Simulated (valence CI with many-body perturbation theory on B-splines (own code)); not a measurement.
**Level structure of Cm⁴⁵⁺**

Method: relativistic CI+MBPT: five valence electrons over a frozen Dirac-Fock core [Kr] 4d10, radial functions for each j: 7 s, 7 p, 7 d, 7 f, 4 g, 2 h, with the one-electron correlation potential Σ1 (screened to all orders), the two-electron term Σ2, the three-electron term Σ3, Breit, model QED; selected single and double excitations, second order for the rest, scaled by the run's own slope (own B-spline code, finite nucleus).

The last digits are not significant, and no measured levels were compared; by estimate large intervals hold to a few tenths of a per cent, small ones and those within an open d or f shell to about a per cent. Among the levels kept, up to 930 cm⁻¹ of a level comes from second order outside the variational space, and about a tenth of that is noise between levels of different J, which matters for small intervals. Only levels of the ground parity were solved; by the run's estimate the other parity begins above the list, which can be wrong where configurations are misplaced.

Levels 91 to 135 of 194, with energies above the lowest level, (4f5/2^5) J=5/2. "Leading %" is the weight of the configuration and term that name the level; weights of strongly mixed levels are sums over their largest components and can fall short. In the jj column 3d3/2^4 stands for four electrons in 3d with j = 3/2. Lifetimes count E1, E2, E3, M1 and M2 decay at the calculated energies, and are blank where another channel may lead or the interval is too uncertain; long ones can be off by a factor of two.

```tsv
No.	Configuration	Term	J	E (cm⁻¹)	Leading %	g	Leading jj	Lifetime
91	4f⁵	²D°	3/2	481980	40	1.250	4f5/2^2 4f7/2^3 (75 %)	10.5 μs
92	4f⁵	²H°	9/2	483090	34	1.066	4f5/2^2 4f7/2^3 (84 %)	19.4 μs
93	4f⁵	⁴D°	1/2	483520	57	0.699	4f5/2^3 4f7/2^2 (66 %)	
94	4f⁵	⁴F°	5/2	486470	31	1.060	4f5/2^2 4f7/2^3 (62 %)	12.7 μs
95	4f⁵	²F°	7/2	487680	57	1.123	4f5/2^2 4f7/2^3 (66 %)	20.6 μs
96	4f⁵	⁴I°	13/2	488690	49	1.066	4f5/2^2 4f7/2^3 (87 %)	
97	4f⁵	⁴F°	7/2	492880	30	1.073	4f5/2^2 4f7/2^3 (68 %)	16.7 μs
98	4f⁵	⁴D°	5/2	497630	21	1.075	4f5/2^2 4f7/2^3 (74 %)	9.80 μs
99	4f⁵	²H°	11/2	501210	41	1.037	4f5/2^2 4f7/2^3 (86 %)	
100	4f⁵	²L°	17/2	502270	90	1.048	4f5/2^2 4f7/2^3 (93 %)	32.3 μs
101	4f⁵	²P°	3/2	503960	31	1.028	4f5/2^2 4f7/2^3 (78 %)	15.4 μs
102	4f⁵	⁴I°	9/2	504570	36	0.972	4f5/2^2 4f7/2^3 (67 %)	
103	4f⁵	⁴H°	13/2	507090	32	1.084	4f5/2^2 4f7/2^3 (88 %)	
104	4f⁵	²I°	11/2	509410	44	1.029	4f5/2^2 4f7/2^3 (90 %)	
105	4f⁵	²G°	9/2	511200	40	1.075	4f5/2^3 4f7/2^2 (53 %)	
106	4f⁵	²G°	7/2	514750	31	1.063	4f5/2^2 4f7/2^3 (54 %)	
107	4f⁵	²F°	5/2	517820	39	1.080	4f5/2^2 4f7/2^3 (85 %)	23.7 μs
108	4f⁵	²K°	15/2	520400	53	1.078	4f5/2^2 4f7/2^3 (84 %)	15.2 μs
109	4f⁵	²H°	9/2	521080	41	0.985	4f5/2^2 4f7/2^3 (86 %)	
110	4f⁵	⁴G°	7/2	529120	36	1.135	4f5/2^2 4f7/2^3 (89 %)	
111	4f⁵	²K°	13/2	533920	38	1.036	4f5/2^2 4f7/2^3 (87 %)	
112	4f⁵	²D°	3/2	534900	40	0.941	4f5/2^2 4f7/2^3 (54 %)	
113	4f⁵	²I°	11/2	536140	41	1.040	4f5/2^2 4f7/2^3 (79 %)	
114	4f⁵	²F°	7/2	539060	33	1.116	4f5/2^2 4f7/2^3 (74 %)	
115	4f⁵	²M°	17/2	539580	53	1.038	4f5/2^2 4f7/2^3 (90 %)	
116	4f⁵	²P°	1/2	544730	57	1.050	4f5/2^2 4f7/2^3 (89 %)	
117	4f⁵	²H°	9/2	546910	33	1.027	4f5/2^2 4f7/2^3 (69 %)	
118	4f⁵	²I°	13/2	549410	51	1.046	4f5/2^2 4f7/2^3 (80 %)	
119	4f⁵	²K°	15/2	550020	28	1.080	4f5/2 4f7/2^4 (57 %)	
120	4f⁵	²F°	5/2	556600	51	0.997	4f5/2^2 4f7/2^3 (62 %)	
121	4f⁵	²M°	19/2	558440	95	1.043	4f5/2^2 4f7/2^3 (97 %)	
122	4f⁵	²F°	5/2	563680	43	0.988	4f5/2^2 4f7/2^3 (50 %)	
123	4f⁵	²K°	15/2	564590	60	1.077	4f5/2^2 4f7/2^3 (67 %)	
124	4f⁵	⁴I°	13/2	564980	32	1.071	4f5/2 4f7/2^4 (71 %)	5.91 μs
125	4f⁵	⁴F°	9/2	565110	36	1.135	4f5/2^2 4f7/2^3 (88 %)	
126	4f⁵	⁴H°	11/2	566740	39	1.084	4f5/2^2 4f7/2^3 (89 %)	
127	4f⁵	⁴F°	3/2	568130	48	0.854	4f5/2^2 4f7/2^3 (94 %)	
128	4f⁵	²H°	9/2	576950	40	1.055	4f5/2^2 4f7/2^3 (68 %)	
129	4f⁵	⁴D°	1/2	577730	49	0.629	4f5/2^2 4f7/2^3 (47 %)	
130	4f⁵	⁴D°	5/2	580390	35	1.176	4f5/2^2 4f7/2^3 (49 %)	6.54 μs
131	4f⁵	⁴G°	7/2	580790	20	1.023	4f5/2 4f7/2^4 (64 %)	6.27 μs
132	4f⁵	⁴I°	11/2	582470	28	1.041	4f5/2^2 4f7/2^3 (70 %)	
133	4f⁵	⁴K°	17/2	582500	48	1.103	4f5/2 4f7/2^4 (95 %)	
134	4f⁵	²M°	19/2	592140	48	1.070	4f5/2 4f7/2^4 (98 %)	
135	4f⁵	²D°	3/2	594330	46	1.139	4f5/2^2 4f7/2^3 (55 %)
```

Where two levels of one J and parity lie close, their mixing, g and order are uncertain.

The calculation behind this took 4.5 min of wall time on one thread of Intel Xeon at 2.3 GHz. The host was shared, so the time is rough.
